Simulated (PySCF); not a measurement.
Compound: Cu(NH3)(SMe), CH₆CuNS (singlet state).
Geometry (PBE0-D3(BJ)/def2-SVP, Å), atoms numbered from 1 in this order:
```
atom  x, y, z in Å
Cu1    0.3140   -0.7355    0.3670
N2     0.3378   -0.7800    2.3293
H3    -0.5971   -0.6924    2.7308
H4     0.9025   -0.0287    2.7291
H5     0.7267   -1.6566    2.6811
S6     0.3143   -0.7646   -1.7698
C7    -0.3607    0.8828   -2.1807
H8    -1.3867    1.0232   -1.8068
H9    -0.3920    0.9718   -3.2773
H10    0.2658    1.7034   -1.7985
```

The closed-shell ground state was solved at several levels (PySCF, density fitting, gas phase, non-relativistic).

| level | basis functions | total energy (Eh) | HOMO (eV) | LUMO (eV) | gap (eV) | dipole (D) |
| --- | --- | --- | --- | --- | --- | --- |
| PBE/pcSseg-1 (pcSseg-2 on Cu) | 161 | -2134.7274 | -3.70 | -1.21 | 2.49 | 7.92 |
| PBE0/def2-SVPD | 149 | -2134.3324 | -5.00 | -0.91 | 4.09 | 8.35 |
| B3LYP/pcSseg-1 (pcSseg-2 on Cu) | 161 | -2135.3358 | -4.62 | -0.72 | 3.90 | 8.23 |

(1) Estimate the row for PBE0/pcSseg-1 (pcSseg-2 on Cu), a basis of 161 functions; the other rows only guide the guess.

(2) Over all these levels, which gives the widest orbital gap and which the narrowest?

(3) In the pcSseg-1 (pcSseg-2 on Cu) basis, how does the gap go with the fixed share of exact exchange?

(4) How far do the dipole and the HOMO energy spread over the levels?

Answers

(1) Total energy -2134.7559 Eh, HOMO -4.85 eV, LUMO -0.37 eV, gap 4.48 eV, dipole 8.42 D.

(2) PBE0/pcSseg-1 (pcSseg-2 on Cu) (global hybrid, 25 % exact exchange) has the widest, 4.48 eV, and PBE/pcSseg-1 (pcSseg-2 on Cu) (GGA) the narrowest, 2.49 eV. The two share the basis. From the narrowest to the widest the HOMO moves by -1.15 eV and the LUMO by +0.84 eV.

(3) PBE (0 %) 2.49 eV; B3LYP (20 %) 3.90 eV; PBE0 (25 %) 4.48 eV. Each rise in the share widens the gap here.

(4) The dipole runs from 7.92 to 8.42 D (mean 8.23 D) and the HOMO from -5.00 to -3.70 eV.

Wall time of the runs with 10 atoms in the input: B3LYP/pcSseg-1 Cu:pcSseg-2 NMR shielding, 36 s; TDDFT PBE0/def2-SVPD, 59 s; PBE/pcSseg-1 Cu:pcSseg-2 NMR shielding, 61 s; PBE0/pcSseg-1 Cu:pcSseg-2 NMR shielding, 65 s. They ran on one thread of Intel Xeon at 2.5 GHz. Each time covers all that its run computed. The hosts were shared with other jobs.
